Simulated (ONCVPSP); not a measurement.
# How hard is this W ONCV potential?

W (Z = 74), optimised norm-conserving Vanderbilt (ONCV), made with ONCVPSP 4.0.1 (PBE, fully relativistic). Core [Kr] 4d10 4f14, reference 5s2 5p6 5d3 (charge +3). Waves: 5s: rc 1.70 bohr, ncon 5, nbas 9, qcut 8 1/bohr, 1 projector; 5p: rc 1.35 bohr, ncon 4, nbas 9, qcut 7.2 1/bohr, 2 projectors, debl 3.8 Ha; 5d: rc 2.10 bohr, ncon 4, nbas 8, qcut 7 1/bohr, 2 projectors, debl 1.1 Ha; f scattering state at 0.09 Ha: rc 1.75 bohr, ncon 4, nbas 8, qcut 6.1 1/bohr, 2 projectors, debl 0.4 Ha. Local part: polynomial inside 1.00 bohr (lpopt 5, dvloc0 2 Ha). Core correction: Teter function, fcfact 5.25, rcfact 1.25.

Open shells are filled in proportion to 2j + 1.

In the d channel the program set the typed energies aside and used -1.128, 0.250 Ha (j = l + 1/2; the other j can differ).

Problem. For each optimised wave give the share of its norm inside rc, the residual kinetic energy above qcut (Ha) and the cutoffs (Ha) for errors of 10, 1, 0.1 and 0.01 mHa per electron.

Solution.

```tsv
wave	norm inside rc	residual KE	10 mHa	1 mHa	0.1 mHa	0.01 mHa
5s	0.950	8.1e-06	19.3	24.4	28.1	31.6
5p j=3/2	0.624	7.6e-04	18.3	25.1	119.9	152.7
p projector 2 j=3/2	0.026	3.0e-04	8.9	22.5	33.8	77.7
5p j=1/2	0.715	8.4e-04	16.8	25.4	128.5	156.2
p projector 2 j=1/2	0.025	3.8e-04	9.2	22.6	41.5	112.3
5d j=5/2	0.730	1.4e-07	11.2	14.9	18.2	20.6
d projector 2 j=5/2	0.067	6.0e-08	9.8	13.6	17.0	19.8
5d j=3/2	0.752	2.6e-07	11.8	15.5	18.6	21.2
d projector 2 j=3/2	0.067	1.2e-07	10.2	14.2	17.7	20.4
f projector 1 j=7/2	0.057	5.7e-04	8.9	16.7	68.5	88.3
f projector 2 j=7/2	0.062	2.8e-03	12.2	22.5	49.5	103.6
f projector 1 j=5/2	0.050	6.6e-04	8.7	17.1	72.5	89.0
f projector 2 j=5/2	0.063	1.1e-02	19.1	48.7	106.8	120.1
```

The occupied waves need 25 Ha and 128 Ha for 1 and 0.1 mHa. Note: ghosts flagged at negative energy: s at -118.7 eV, f7/2 at -479.0 eV, f5/2 at -413.7 eV (a further GHOST(-) flag falls on a real empty level of the atom); GHOST(+) flagged for p3/2 at 263.4 eV, f7/2 at 584.0 eV, f5/2 at 585.6 eV. A true bound ghost makes a file unfit for plane-wave use. 2 of 4 tests not solved or not reliable.

Timing: the ONCVPSP run behind this took 7.7 s of wall time on one thread (processor not recorded).
